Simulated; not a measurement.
Results of a calculation; reference values are marked as such.
Species: the nitrogen ion N3+. Configuration: 2s2 3s2 (not the ground configuration).

Code: a radial shooting solver on a logarithmic mesh with Libxc functionals. Model: scalar-relativistic Kohn-Sham, SOGGA, spin-polarised, spherical densities, finite nucleus; Fermi nuclear charge, rms radius 2.5582 fm.

Energy parts (eV):
| part | energy |
|---|---|
| total | -390.280 |
| kinetic | 388.642 |
| electron-nucleus | -864.211 |
| Hartree | 129.287 |
| exchange-correlation | -43.998 |

Orbitals (lengths in bohr, moments of r in powers of bohr; <r^-3> diverges for s and p1/2):
orbital  occ.  eigenvalue (eV)   <r^2>  <r^4>  <r^-3>
2s          2        -104.4416  0.9449  1.512       -
3s          2         -32.5386   6.178  55.79       -

The highest occupied level is 3s at -32.539 eV. The density falls to 0.001 e/bohr^3 at r = 3.79 bohr.

Cost: the calculation behind this took 0.09 s (wall time) on one thread (processor not recorded).
